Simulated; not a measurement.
Species: SiNH2Br, charge 0, singlet. SiNH2Br (SMILES N[Si]Br).
B3LYP-D3(BJ)/def2-TZVP minimum from the program:
```xyz
5

Si    -0.7359    -0.7684     0.8750
Br     0.4697     0.8428    -0.2477
N     -0.6825    -1.9898    -0.3147
H     -0.2293    -1.9271    -1.2156
H     -1.1284    -2.8836    -0.1621
```
Charge 0, spin multiplicity 1.

Total energies in def2-TZVPP, 18 correlated electrons, 20 frozen orbitals. Open shells are spin-unrestricted; no spin-orbit coupling. Cores are frozen in correlated methods (noble-gas shells, and filled d and f shells in the p block). No relativity. Spin-orbit terms, left out, reach several kcal/mol for Br and I, and more for heavier atoms.

```csv
method,program,energy (Eh),minus CCSDT(Q) (mEh)
HF,unnamed code,-2917.05511,529.37
MP2,unnamed code,-2917.52951,54.97
CCSD,unnamed code,-2917.56039,24.09
CCSD(T),unnamed code,-2917.58230,2.18
CCSDT(Q),unnamed code,-2917.58448,0.00
```

Rough core times of the program's runs on a shared machine: CCSD(T) 20 s, CCSDT(Q) 60 min.
